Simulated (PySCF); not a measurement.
C3H10BFS.
Numbering: `[BH3-:1][S@+:2]([CH3:3])[CH2:4][CH2:5][F:6]` (hydrogens: H7, H8, H9 on B1; H10, H11, H12 on C3; H13, H14 on C4; H15, H16 on C5)

Geometry (PBE0-D3(BJ)/def2-SVP, Å), atoms numbered from 1 in this order:
```
atom  x, y, z in Å
B1    -0.9774   -1.5155    0.7464
S2    -0.8313    0.4226    0.7484
C3    -1.4460    0.9244   -0.8679
C4     0.9303    0.8131    0.6119
C5     1.7270   -0.0774   -0.3177
F6     3.0178    0.3873   -0.3389
H7    -2.1793   -1.6726    0.8842
H8    -0.3296   -1.8313    1.7325
H9    -0.5294   -1.9072   -0.3191
H10   -1.2913    2.0028   -1.0075
H11   -0.9651    0.3436   -1.6658
H12   -2.5213    0.7027   -0.8637
H13    1.3203    0.7304    1.6375
H14    1.0140    1.8678    0.3071
H15    1.7187   -1.1190    0.0347
H16    1.3273   -0.0538   -1.3450
```

The closed-shell ground state was solved at several levels (PySCF, density fitting, gas phase, non-relativistic).

```json
{"level": "PBE0/pcSseg-1", "basis functions": "159", "HOMO (eV)": "-7.98", "LUMO (eV)": "0.34", "gap (eV)": "8.32", "dipole (D)": "4.08"}
{"level": "mPW1PW91/pcSseg-2", "basis functions": "363", "HOMO (eV)": "-7.97", "LUMO (eV)": "0.02", "gap (eV)": "7.99", "dipole (D)": "3.95"}
```

(1) What might CAM-B3LYP/def2-SVPD (210 basis functions) give for the same quantities?

(2) Over all these levels, which gives the widest orbital gap and which the narrowest?

(3) How far do the dipole and the HOMO energy spread over the levels?

## Answers

(1) HOMO -9.35 eV, LUMO 0.77 eV, gap 10.12 eV, dipole 3.96 D.

(2) CAM-B3LYP/def2-SVPD (range-separated hybrid) has the widest, 10.12 eV, and mPW1PW91/pcSseg-2 (global hybrid, 25 % exact exchange) the narrowest, 7.99 eV. Functional and basis both differ between the two, so the spread mixes both effects.

(3) The dipole runs from 3.95 to 4.08 D (mean 4.00 D) and the HOMO from -9.35 to -7.97 eV.

One conformer stands for the species.

Wall times with 16 atoms in the input: PBE0/pcSseg-1 NMR shielding, 27 s; mPW1PW91/pcSseg-2 NMR shielding, 1.8 min; TDDFT CAM-B3LYP/def2-SVPD, 6.1 min. They ran on one thread (processor not recorded). Each time covers all that its run computed.
